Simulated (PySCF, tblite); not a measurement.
Species: C5H13PSi3.
Z-matrix (Å and degrees, GFN2-xTB geometry), rows numbered from 1:
```
C 
Si  1  1.9012
P   2  2.2551  1  113.05
C   3  1.7841  2   97.06  1   -51.14
C   4  1.3521  3  111.11  2   101.48
C   5  1.4330  4  114.76  3    -3.89
Si  6  1.8777  5  121.53  4  -177.55
C   6  1.3695  5  113.14  4     0.62
Si  8  1.8760  3  121.78  2    82.15
H   1  1.0869  2  110.67  3   -61.24
H   1  1.0870  2  110.86  3    57.84
H   1  1.0857  2  111.68  3   178.25
H   2  1.4689  1  110.74  3  -118.10
H   2  1.4668  1  111.33  3   118.38
H   4  1.0778  3  123.14  2   -83.14
H   5  1.0799  4  123.72  3   177.33
H   7  1.4655  6  110.78  5  -107.39
H   7  1.4668  6  108.34  5    12.57
H   7  1.4673  6  109.47  5   131.38
H   9  1.4655  8  108.63  3    12.55
H   9  1.4708  8  109.40  3  -106.23
H   9  1.4648  8  110.29  3   133.47
```

Computed with PBE0/pcSseg-1 in PySCF (dipole) on a GFN2-xTB geometry, gas phase.

Masses are those of the commonest isotopes; rigid-rotor values at the optimised geometry. The values belong to one conformer with, in the numbering `[CH3:1][SiH2:2][p:3]1[cH:4][cH:5][c:6]([SiH3:7])[c:8]1[SiH3:9]`, C1–Si2–P3–C4 -51°.

Task: What are A, B and C (MHz)?

Result: Ia = 463.26, Ib = 762.67, Ic = 878.54 u·Å²; 505379 MHz·u·Å²/I gives A = 1091, B = 662.6, C = 575.2 MHz.

Task: What kind of rotor is it?

Result: An asymmetric top; Ray's κ = -0.661.

Task: Is it planar, by Δ = Ic − Ia − Ib?

Result: Not planar: Δ = Ic − Ia − Ib = -347.39 u·Å². For a rigid frame Δ = −2 Σ m c², so Σ m c² = 173.69 u·Å² lies off the ab plane: 29.28 from hydrogen and 144.42 from heavier atoms. The atom farthest from that plane is 3.05 Å away.

Task: Give the coordinates in the principal-axis frame, origin at the centre of mass.

Result: The sense of each axis is arbitrary; atoms in the order of the calculation.
```csv
atom,mass (u),a (Å),b (Å),c (Å)
C1,12.000,-1.597,0.464,2.181
Si2,27.977,-2.441,-0.190,0.608
P3,30.974,-1.148,-0.003,-1.231
C4,12.000,-0.737,1.722,-1.036
C5,12.000,0.506,1.872,-0.525
C6,12.000,1.165,0.647,-0.180
Si7,27.977,2.869,0.637,0.607
C8,12.000,0.409,-0.464,-0.446
Si9,27.977,0.885,-2.258,-0.173
H10,1.008,-0.692,-0.100,2.392
H11,1.008,-1.311,1.506,2.063
H12,1.008,-2.249,0.391,3.046
H13,1.008,-3.656,0.581,0.311
H14,1.008,-2.750,-1.619,0.722
H15,1.008,-1.381,2.522,-1.365
H16,1.008,0.976,2.831,-0.364
H17,1.008,3.882,0.185,-0.352
H18,1.008,3.186,2.002,1.040
H19,1.008,2.863,-0.247,1.777
H20,1.008,-0.026,-3.107,-0.946
H21,1.008,0.748,-2.588,1.254
H22,1.008,2.270,-2.486,-0.593
```

Task: List the rotational levels J(Ka,Kc) to J = 4 (MHz).

Result: Above 0(0,0):
J = 1: 1(0,1) 1238, 1(1,1) 1666, 1(1,0) 1754
J = 2: 2(0,2) 3702, 2(1,2) 4055, 2(1,1) 4317, 2(2,1) 5602, 2(2,0) 5614
J = 3: 3(0,3) 7368, 3(1,3) 7630, 3(1,2) 8153, 3(2,2) 9315, 3(2,1) 9374, 3(3,1) 11682, 3(3,0) 11683
J = 4: 4(0,4) 12211, 4(1,4) 12386, 4(1,3) 13252, 4(2,3) 14257, 4(2,2) 14425, 4(3,2) 16655, 4(3,1) 16662, 4(4,1) 19940, 4(4,0) 19940
The levels of one J sum to (2J + 1)J(J + 1)(A + B + C)/3.

Task: Which lines would a microwave search look for?

Result: The dipole components are |μa| = 0.54 D, |μb| = 0.89 D, |μc| = 1.17 D. The squared components, which scale the intensities, stand as 0.21 : 0.59 : 1.00 (a : b : c). Some lines, for components of 0.1 D or more:

| type | branch | J(Ka,Kc) | MHz | lower level (cm⁻¹) |
| --- | --- | --- | --- | --- |
| c | Q | 2(1,2) ← 2(0,2) | 353 | 0.123 |
| c | Q | 1(1,1) ← 1(0,1) | 428 | 0.041 |
| b | Q | 3(1,2) ← 3(0,3) | 785 | 0.246 |
| b | Q | 3(2,1) ← 3(1,2) | 1221 | 0.272 |
| a | R | 1(0,1) ← 0(0,0) | 1238 | 0.000 |
| b | Q | 2(2,0) ← 2(1,1) | 1297 | 0.144 |
| b | Q | 2(2,1) ← 2(1,2) | 1547 | 0.135 |
| b | R | 1(1,1) ← 0(0,0) | 1666 | 0.000 |
| b | Q | 3(2,2) ← 3(1,3) | 1685 | 0.255 |
| b | R | 2(0,2) ← 1(1,1) | 2035 | 0.056 |
| c | Q | 3(3,1) ← 3(2,1) | 2308 | 0.313 |
| b | Q | 3(3,0) ← 3(2,1) | 2309 | 0.313 |
| b | Q | 3(3,1) ← 3(2,2) | 2367 | 0.311 |
| a | R | 2(0,2) ← 1(0,1) | 2464 | 0.041 |
| b | R | 3(1,2) ← 2(2,1) | 2552 | 0.187 |
| a | R | 2(1,1) ← 1(1,0) | 2563 | 0.058 |
| c | R | 2(1,1) ← 1(0,1) | 3079 | 0.041 |
| b | R | 3(0,3) ← 2(1,2) | 3314 | 0.135 |
| a | R | 3(0,3) ← 2(0,2) | 3667 | 0.123 |
| a | R | 3(2,2) ← 2(2,1) | 3714 | 0.187 |
| b | R | 2(2,1) ← 1(1,0) | 3848 | 0.058 |
| c | R | 2(2,0) ← 1(1,0) | 3860 | 0.058 |
| b | R | 3(1,3) ← 2(0,2) | 3928 | 0.123 |
| c | R | 2(2,1) ← 1(1,1) | 3935 | 0.056 |
| c | R | 3(2,1) ← 2(1,1) | 5057 | 0.144 |
| b | R | 3(3,1) ← 2(2,0) | 6069 | 0.187 |
| c | R | 3(3,0) ← 2(2,0) | 6070 | 0.187 |

Task: Estimate the classical rotational partition function at 25 K, 200 K and 298.15 K.

Result: Point group C1, symmetry number σ = 1; q = (√π/σ)·√((kT/h)³/(ABC)), k/h = 20836.6 MHz/K: 32700 at 25 K, 739000 at 200 K, 1350000 at 298.15 K.

Its GFN2-xTB frequencies are all real (lowest 32 cm⁻¹). Constants of a rigid frame at the computed geometry: no zero-point averaging, no centrifugal distortion. A rigid rotor knows nothing of internal rotation, which can split or shift real lines.

Hardware: an Arm Neoverse V2 with one thread, on a shared host. Cost: 53 s of wall time, 1.1 GiB resident at most. This is the PBE0/pcSseg-1 job that gave the dipole, with the shieldings it also computed.
